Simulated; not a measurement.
Input (CCSD(T)/def2-TZVPPD):
A basis named .json is the Basis Set Exchange file of that set.

Input:
```yaml
crystal:
  periodic: [false, false, false]
  atoms:
    - {symbol: Sr, position_ang: [-0.00000000, -0.00000000, -0.38660307]}
    - {symbol: F, position_ang: [0.00000000, 0.00000000, 1.63232406]}
basis:
  gaussian:
    orbitals: def2-TZVPPD.json
total_charge: 1
magnetization: {spin_polarized: true, initial_magnetization: 2}
correlation: {method: ccsd_t, electrons: outside_noble_gas}
```

End of the output:

```
mean field evaluation 224: about -3522.7969 eV, gradient 7.4e-4 eV
mean field evaluation 256: about -3522.0502 eV, gradient 1.6e-3 eV
mean field evaluation 288: about -3522.3893 eV, gradient 3.8e-1 eV
mean field evaluation 320: about -3522.4861 eV, gradient 1.5e-1 eV
mean field evaluation 352: about -3522.1230 eV, gradient 3.5e-1 eV
mean field evaluation 384: about -3522.3647 eV, gradient 1.3e-2 eV
mean field evaluation 416: about -3522.3898 eV, gradient 2.2e-2 eV
mean field evaluation 448: about -3522.2645 eV, gradient 7.6e-1 eV
mean field evaluation 480: about -3522.5700 eV, gradient 3.1e-2 eV
mean field -3524.58699160 eV, -129.5261828904 hartree, gradient 2.1e-6 eV, S^2 2.004115; 17 other end points of the search recorded, 0 dependent functions left out
determinant -3524.58699160 eV, -129.5261828904 hartree, with singles and doubles -3530.30495671 eV, -129.7363142325 hartree
determinant -3524.58307863 eV, -129.5260390913 hartree, with singles and doubles -3530.31105396 eV, -129.7365383022 hartree
determinant -3522.87528463 eV, -129.4632788194 hartree, with singles and doubles -3528.57814947 eV, -129.6728552370 hartree
determinant -3522.79695472 eV, -129.4604002483 hartree, with singles and doubles -3528.48541419 eV, -129.6694472781 hartree
determinant -3522.79687406 eV, -129.4603972843 hartree, with singles and doubles -3528.48488081 eV, -129.6694276768 hartree
determinant -3522.57006180 eV, -129.4520620873 hartree, with singles and doubles -3528.28482447 eV, -129.6620757417 hartree
determinant -3522.49543316 eV, -129.4493195356 hartree, with singles and doubles -3528.21589527 eV, -129.6595426405 hartree
determinant -3522.38978881 eV, -129.4454371772 hartree, with singles and doubles -3528.09585928 eV, -129.6551313993 hartree
determinant -3522.36466920 eV, -129.4445140485 hartree, with singles and doubles -3528.08130744 eV, -129.6545966292 hartree
determinant -3522.22889428 eV, -129.4395244122 hartree, with singles and doubles -3527.93339332 eV, -129.6491608854 hartree
determinant -3522.05015638 eV, -129.4329559155 hartree, with singles and doubles -3527.77009807 eV, -129.6431598954 hartree
determinant -3524.58699160 eV, -129.5261828904 hartree, with singles and doubles -3530.34249854 eV, -129.7376938692 hartree
determinant -3524.58307863 eV, -129.5260390913 hartree, with singles and doubles -3530.35082559 eV, -129.7379998826 hartree
5 core orbitals not correlated, not the lowest: weight in the atoms' cores, before any rotation towards them, 0.799 or more for the frozen orbitals, at most 0.167 for the correlated occupied ones
reference -3524.58307863 eV, -129.5260390913 hartree; 5, 3 occupied and 70, 72 virtual orbitals, 514 factors
second order -5.43575159 eV of doubles, -0.00000000 eV of singles
coupled cluster: 0.25 GiB planned
cycle   1  -5.76774573 eV  change    1.2e-6 eV  update   3.8e-6
perturbative correction -0.10641749 eV, -0.0039107706 hartree
Total energy: -3530.45724185 eV, -129.7419106080 hartree
```

This state (charge 1, triplet) is run at the relaxed geometry of the species with charge 1 and multiplicity 1, and is a spin state other than that species' own.
